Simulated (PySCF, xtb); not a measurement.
B(F)3(HOMe) (CH₄BF₃O), SMILES CO.FB(F)F (of its parts, which are bonded in the computed structure), neutral, multiplicity 1.

GFN2-xTB (xtb 6.7.1) at its own geometry gives an orbital gap of 10.72 eV and a dipole moment of 5.91 D.

Geometry optimised at r2SCAN-D4/def2-SVP. The structure was generated by enumeration; whether it is a known compound was not checked.

Question: What does M06-2X/def2-TZVP (PySCF) give? (An estimate is asked for; the answer gives what the named calculation found.)

Answer: gap 12.72 eV (levels -12.08 and 0.64 eV), dipole 5.23 D.
